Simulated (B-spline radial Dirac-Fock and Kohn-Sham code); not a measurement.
## Elastic scattering of 50 eV electrons by atomic nobelium

The computed values come from a radial finite-basis atomic code: relativistic (Dirac) partial waves in the static field of the Dirac-Fock atom with Furness-McCarthy exchange, without polarisation or absorption potentials. Below a few hundred eV the neglected polarisation potential matters, most of all at small angles.

```
θ (°)  dσ/dΩ (a₀²/sr)  Sherman function
    0             117             0.000
    1             117             0.001
    2             116             0.002
    3             113             0.003
    5             107             0.005
    7            97.1             0.008
   10            80.4             0.012
   15            52.5             0.024
   20            31.4             0.044
   25            18.5             0.073
   30            11.3             0.108
   40            5.03             0.172
   50            2.14             0.238
   60           0.581             0.386
   70           0.113            -0.048
   80           0.287            -0.703
   90           0.556            -0.631
  100           0.696            -0.595
  110           0.714            -0.515
  120           0.569            -0.421
  130           0.241            -0.414
  140          0.0235            -0.534
  150           0.446             0.013
  160            1.68            -0.006
  170            3.13            -0.005
  180            3.78             0.000
```

The total elastic cross section is 46.0 a₀², the first transport cross section 10.5 a₀² and the second, weighted with (3/2) sin²θ, 14.1 a₀². The mean deflection is ⟨1 − cos θ⟩ = 0.228, and 8.9 % of the collisions scatter beyond 90°.

On this grid of angles the cross section has minima near 70°, 140°, from interference among the few low partial waves with large phase shifts.

Phase shifts modulo π (rad) for κ = −1 to −5: 1.156, 1.449, 1.361, 0.418, 0.556.
